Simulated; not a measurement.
`B[Se]C` + `[CH3][AlH2]` → `B[Se][AlH][CH3]` + CH₄  (formal exchange of groups at the Se–C bond)

Isolated molecules relaxed with PBE0-D4/def2-TZVP; ΔE leaves out vibrations. CCSD(T)/CBS is the MP2 limit (def2-TZVPP, def2-QZVPP) plus CCSD(T) − MP2 in def2-TZVPP, frozen cores. This one scheme is used for every species. Functionals use def2-TZVPP. B3LYP here is the variant with VWN-RPA as its local correlation; programs differ in this. For Se outer-core shells are correlated without core-valence functions, which leaves a few kJ/mol of doubt a bond. Scalar relativity is left out up to krypton. One conformer a species, not always the lowest. Close contacts that the SMILES don't draw, and that count in the energies: H···Al 1.94 Å in `B[Se][AlH][CH3]`.

`B[Se]C`:

```xyz
8

B    -0.433    1.032   -1.240
Se    0.139    1.093    0.554
C     0.348   -0.794    0.999
H    -0.574   -0.015   -1.795
H    -0.638    2.082   -1.764
H     0.086   -1.392    0.129
H    -0.310   -1.032    1.833
H     1.383   -0.974    1.284
```

`[CH3][AlH2]`:

Cartesian coordinates in Å:
```
C -0.433 0.474 -0.624
Al 0.482 -0.565 0.750
H -0.960 1.340 -0.215
H 0.302 0.863 -1.340
H -1.143 -0.126 -1.199
H 1.002 0.132 2.082
H 0.750 -2.119 0.545
```

`B[Se][AlH][CH3]`:

Z-matrix (Å, degrees):
```
Al
Se 1 2.380
B 1 2.400 2 46.3
C 1 1.946 2 118.5 3 -97.2
H 1 1.582 2 115.8 3 94.1
H 1 1.944 2 77.4 3 0.4
H 3 1.188 1 166.6 2 -177.2
H 4 1.094 1 111.5 2 150.8
H 4 1.092 1 112.2 2 28.9
H 4 1.095 1 110.1 2 -90.6
```

CH₄:

Cartesian coordinates in Å:
```
C 0.000 0.000 0.000
H 0.847 0.522 0.445
H -0.608 0.707 -0.563
H -0.603 -0.451 0.788
H 0.364 -0.779 -0.669
```

Problem. Is it downhill or uphill in electronic energy at CCSD(T)/CBS, and by how much? (An estimate is asked.)

Solution. The program gave: Downhill: ΔE = -1.89 eV.

Problem. What do these levels give: PBE-D4, r2SCAN-D4, PBE0-D4, ωB97M-V, B2PLYP, PBE0, B3LYP, MP2/def2-TZVPP, SCS-MP2/def2-TZVPP, CCSD/def2-TZVPP, CCSD(T)/def2-TZVPP, MP2/def2-QZVPP? (An estimate is asked.)

Solution. The calculation gave: PBE-D4 -1.86, r2SCAN-D4 -1.93, PBE0-D4 -1.89, ωB97M-V -1.83, B2PLYP -1.77, PBE0 -1.86, B3LYP -1.70, MP2/def2-TZVPP -1.89, SCS-MP2/def2-TZVPP -1.78, CCSD/def2-TZVPP -1.77, CCSD(T)/def2-TZVPP -1.81, MP2/def2-QZVPP -1.93 eV.

Largest T1 diagnostic among the species: 0.014.

In def2-TZVPP, CCSD(T) changes the Hartree–Fock value by −0.24 eV (the triples alone add −0.04 eV) and MP2 changes it by −0.31 eV. The D4 term adds −0.05 eV with B3LYP and −0.03 eV with PBE0; it sums over pairs of atoms, weighted by their polarisabilities, and B3LYP, whose exchange is more repulsive, gets the larger term.

Wall-clock times of runs on species here (5 to 10 atoms): PBE-D4/def2-TZVPP single point (4 runs), 0.3 to 3 s each on 2 to 4 threads; r2SCAN-D4/def2-TZVPP single point (4 runs), 0.6 to 5.5 s each on 2 to 4 threads; CCSD(T)/def2-TZVPP single point (4 runs), 0.55 s to 1.8 min each on 2 to 4 threads, plus one NVIDIA H100 GPU for one of the runs; wB97M-V/def2-TZVPP single point (4 runs), 0.9 to 13 s each on 2 to 4 threads; MP2/def2-QZVPP single point, 18 s on 4 threads; PBE0-D4/def2-TZVP vibrational analysis (3 runs), 1.7 s to 3.3 min each on 2 threads. The processor was Arm Neoverse V2 (where recorded). Some hosts and some GPUs were shared, and the program was a development build.
